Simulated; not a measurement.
Program: an electronic-structure code. Geometries: PBE0-D4/def2-TZVP. ΔE: electronic, gas phase. CCSD(T)/CBS adds triple-zeta CCSD(T) − MP2 to the extrapolated MP2 energy (def2 sets, frozen cores). Functionals use def2-TZVPP. Elements past krypton have def2 core potentials. For Te outer-core shells are correlated without core-valence functions, which leaves a few kJ/mol of doubt a bond. One conformer a species, not always the lowest.

`[OH][Al]([F])[TeH]` + `CCC1=NC1` → `[TeH]C1=NC1` + `C[CH2][Al]([OH])[F]`  (formal exchange of groups at a Te–Al bond)

```json
{"level": "BLYP-D4", "ΔE (kJ/mol)": "104.8"}
{"level": "revPBE", "ΔE (kJ/mol)": "112.9"}
{"level": "r2SCAN", "ΔE (kJ/mol)": "121.5"}
{"level": "PBE0", "ΔE (kJ/mol)": "127.1"}
```

What does CCSD(T)/CBS give? (Best estimate.)

The calculation gave: +124.6 kJ/mol. The listed levels differ from it by -19.8, -11.7, -3.1, 2.5 kJ/mol.

What do rigid-rotor, harmonic-oscillator terms from PBE0-D4/def2-TZVP frequencies (298.15 K, 1 bar) make of the CCSD(T)/CBS value? (Estimate.)

The program gave: ΔZPE = -6.0 kJ/mol, ΔH = +119.3 kJ/mol, ΔS = 8 J/(mol·K), ΔG = +116.8 kJ/mol. Modes under 50 cm⁻¹ make the entropy rough.

Largest T1 diagnostic among the species: 0.012.

At CCSD(T), def2-SVP lies +10.7 kJ/mol from the extrapolated value and def2-TZVPP −2.3 kJ/mol. Leaving LDA and LC-ωPBE aside and taking each functional with its dispersion term where it has one, the values, not all of them listed here, spread over 27.0 kJ/mol, from BLYP-D4 to PBE-QIDH. LDA lies +7.0 kJ/mol from PBE without D4.

CCSD(T)/CBS has its own doubt, a few kJ/mol and more with outer-core shells, so smaller differences from it don't rank the levels.

Wall-clock times of runs on species here (6 to 12 atoms): BLYP-D4/def2-TZVPP single point (4 runs), 1.6 to 2 s each; LC-wPBE/def2-TZVPP single point (3 runs), 2.3 to 2.8 s each; PBE0-D4/def2-TZVP relaxation (4 runs), 23 to 34 s each; PBE0-D4/def2-TZVP vibrational analysis (4 runs), 93 s to 2.1 min each. They ran on 2 to 4 threads of various Arm Neoverse and Intel Xeon processors. The hosts were shared with other jobs. The program was a development build.
